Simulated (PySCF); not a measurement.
These compounds are isomers of formula C6H11N3.

A. `Cc1cn(C(C)C)nn1`
B. SMILES Cc1cnn(C(C)C)n1
C. SMILES Cc1cnnn1C(C)C
D. `CC(C)c1cnnn1C`
E. SMILES CCn1nc(C)c(C)n1

Spectrum 1. ¹H NMR (300 MHz, computed): δ 7.54 (s, 1H), 4.69 (sept, 1H), 2.48 (s, 3H), 1.52 (d, 6H). ¹³C{¹H} NMR (computed): δ 146.2 (C), 138.6 (CH), 57.4 (CH), 25.2 (CH3), 12.8 (CH3).

Spectrum 2. ¹H NMR (300 MHz, computed): δ 4.32 (q, 2H), 2.39 (s, 6H), 1.37 (t, 3H). ¹³C{¹H} NMR (computed): δ 146.4 (C), 51.0 (CH2), 19.4 (CH3), 12.6 (CH3).

Spectrum 3. ¹H NMR (300 MHz, computed): δ 7.30 (s, 1H), 4.91 (sept, 1H), 2.56 (s, 3H), 1.47 (d, 6H). ¹³C{¹H} NMR (computed): δ 148.9 (C), 122.5 (CH), 53.1 (CH), 26.4 (CH3), 13.5 (CH3).

Spectrum 4. ¹H NMR (300 MHz, computed): δ 7.45 (s, 1H), 4.20 (sept, 1H), 2.35 (s, 3H), 1.67 (d, 6H). ¹³C{¹H} NMR (computed): δ 136.1 (C), 136.0 (CH), 50.6 (CH), 26.1 (CH3), 10.6 (CH3).

Spectrum 5. ¹H NMR (300 MHz, computed): δ 7.59 (s, 1H), 4.09 (s, 3H), 2.90 (sept, 1H), 1.32 (d, 6H). ¹³C{¹H} NMR (computed): δ 150.2 (C), 134.0 (CH), 34.8 (CH3), 28.1 (CH), 26.4 (CH3).

[PySCF 2.14: structure optimised with GFN2-xTB; PBE0/pcSseg-1 with gauge-including orbitals; no solvent; one computed conformer; non-relativistic; averaged over atoms made equivalent by symmetry, fast rotation or ring inversion]

δ = σ(ref) − σ, references computed at the same level: ¹H and ¹³C against TMS. Where no couplings were computed, multiplicities follow the n + 1 count of equivalent neighbours, and m marks all less simple cases (inequivalent or close neighbours, rings, F or P nearby). Shifts are as computed. Against solution values, carbons near 30 ppm lie about +3 ppm off and those near 130 ppm about +5 ppm. Of 1211 compounds with measured shifts, 218 miss one by over three times the rms of a fit or turn the order of signals round; such compounds aren't used in these exercises.

Match each spectrum to its structure.

Answers

1–B, 2–E, 3–A, 4–C, 5–D.

- Spectrum 1 (B): 5 ¹³C signals; δC 57.4 is an sp3 CH bonded to N; δC 25.2 is a methyl carbon.
- Spectrum 2 (E): 4 ¹³C signals; δC 51.0 is an sp3 CH2 bonded to N; δC 19.4 is a methyl carbon.
- Spectrum 3 (A): 5 ¹³C signals; δC 53.1 is an sp3 CH bonded to N; δC 26.4 is a methyl carbon.
- Spectrum 4 (C): 5 ¹³C signals; δC 50.6 is an sp3 CH bonded to N; δC 26.1 is a methyl carbon.
- Spectrum 5 (D): 5 ¹³C signals; δC 34.8 is a methyl carbon bonded to N; δC 28.1 is an sp3 CH on an aromatic ring.

Cost: 5 timed runs behind this (PBE0/pcSseg-1 NMR shielding; inputs of 20 atoms) took 35 s to 1.7 min of wall time each (median 44 s), on one thread of AMD EPYC 7R43 or Arm Neoverse V1 (where recorded). Some hosts were shared, so the times are rough.
